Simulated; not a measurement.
All-electron atom: Ni IV in [Ar] 3d7 (the NIST ground configuration). Method: non-relativistic Kohn-Sham, MS2 meta-GGA, spin-polarised, spherical densities, point nucleus; open shells are filled with parallel spins first; meta-GGA in the generalised Kohn-Sham scheme; computed with a radial shooting solver on a logarithmic mesh with Libxc functionals.

Local quantities along the radius. ELF = 1/(1 + alpha^2) is the electron localisation function; alpha = (tau - tau_W)/tau_unif compares the Pauli kinetic energy density with that of the uniform gas (summed over spins).

```
   r/bohr * ELF (the largest magnitude, 1, reaches the edge; | marks zero)
 0.002562 |                                                      *
 0.003256 |                                                      *
  0.00414 |                                                      *
 0.005263 |                                                      *
  0.00669 |                                                      *
 0.008505 |                                                      *
  0.01081 |                                                      *
  0.01374 |                                                      *
  0.01747 |                                                      *
  0.02221 |                                                      *
  0.02824 |                                                     *
   0.0359 |                                                    *
  0.04563 |                                               *
  0.05801 |                                 *
  0.07375 |                  *
    0.093 |               *
   0.1182 |                         *
   0.1503 |                                       *
   0.1911 |                                            *
   0.2429 |                                       *
   0.3088 |                   *
   0.3925 |          *
    0.499 |                         *
   0.6344 |                                        *
   0.8064 |                                          *
    1.025 |                                   *
    1.303 |                    *
    1.657 |      *
    2.106 | *
    2.677 *
    3.404 *
```

On this mesh the ELF has minima near r = 0.082, 0.39 bohr, which separate the shells, and maxima near 0.19 (0.82), 0.72 (0.78).

The run behind this took 0.16 s of wall time on one thread (processor not recorded).
